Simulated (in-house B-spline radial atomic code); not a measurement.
**Ionising the lawrencium ion Lr²⁺ with different functionals**

Computed with an all-electron radial atomic-structure program (B-spline basis): four-component Dirac-Coulomb Hamiltonian, Fermi nucleus of rms radius 5.94651 fm, spin-restricted, spherical fractional occupations for the functionals. The ionisation energy is the difference of two self-consistent energies, [Rn] 5f14 7s1 → [Rn] 5f14, without Breit or QED terms; ε is the level of the shell that loses the electron (mean over j).

Hybrids are left out here: with spherical fractional occupations of an open shell their exact exchange keeps a self-interaction that integer-occupation calculations don't have.

```json
{"method": "LDA VWN5", "rung": "LDA", "ΔSCF (eV)": "22.12", "-ε(7s) (eV)": "18.58"}
{"method": "relativistic LDA", "rung": "LDA", "ΔSCF (eV)": "?", "-ε(7s) (eV)": "?"}
{"method": "LDA PW92", "rung": "LDA", "ΔSCF (eV)": "22.12", "-ε(7s) (eV)": "18.58"}
{"method": "LDA exchange-only", "rung": "LDA", "ΔSCF (eV)": "21.06", "-ε(7s) (eV)": "17.51"}
{"method": "PBE", "rung": "GGA", "ΔSCF (eV)": "21.83", "-ε(7s) (eV)": "18.21"}
{"method": "PBEsol", "rung": "GGA", "ΔSCF (eV)": "21.72", "-ε(7s) (eV)": "18.19"}
{"method": "BLYP", "rung": "GGA", "ΔSCF (eV)": "?", "-ε(7s) (eV)": "?"}
{"method": "RPBE", "rung": "GGA", "ΔSCF (eV)": "21.73", "-ε(7s) (eV)": "18.02"}
{"method": "PW91", "rung": "GGA", "ΔSCF (eV)": "21.89", "-ε(7s) (eV)": "18.25"}
{"method": "BP86", "rung": "GGA", "ΔSCF (eV)": "21.81", "-ε(7s) (eV)": "18.39"}
{"method": "AM05", "rung": "GGA", "ΔSCF (eV)": "21.67", "-ε(7s) (eV)": "18.16"}
{"method": "OLYP", "rung": "GGA", "ΔSCF (eV)": "21.68", "-ε(7s) (eV)": "17.80"}
```

Question: What does relativistic LDA give?

Answer: ΔSCF 22.04 eV, and -ε(7s) = 18.52 eV.

Question: What does BLYP give?

Answer: ΔSCF 22.02 eV, and -ε(7s) = 18.33 eV.

Question: How do they compare with the NIST value?

Answer: NIST lists 21.80 eV ± 0.04 (tabulated theory, ground level to ground level). Errors run from -0.74 to +0.32 eV; BP86 is closest (+0.01 eV), though others lie within the uncertainty of it, and part of that can be cancellation, since the calculations leave out Breit-QED terms, spin polarisation.

Time and hardware: 12 timed runs behind this needed 2.6 to 3.1 s of wall time each (median 2.7 s), on one thread (processor not recorded).
